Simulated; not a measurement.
The gradient vanishes at this geometry of W(O)F3 (point group Cs).

```xyz
5

W      0.0681     0.0478    -0.0078
O      1.2150     0.6842    -1.0698
F      1.0429    -1.1749     0.9716
F     -1.3862    -1.0824    -0.3400
F     -0.9397     1.5253     0.4460
```
Charge 0, spin multiplicity 2.

### Question
A frequency calculation with PBE0/def2-TZVP with def2 ECPs, unrestricted follows. What does it show?

### Answer
Minimum. Modes (cm⁻¹): 64, 154, 200, 224, 287, 663, 701, 706, 1061. No other multiplicity that converged ends lower. At this point <S²> = 0.75. Spin–orbit coupling is left out, which matters for heavy atoms.
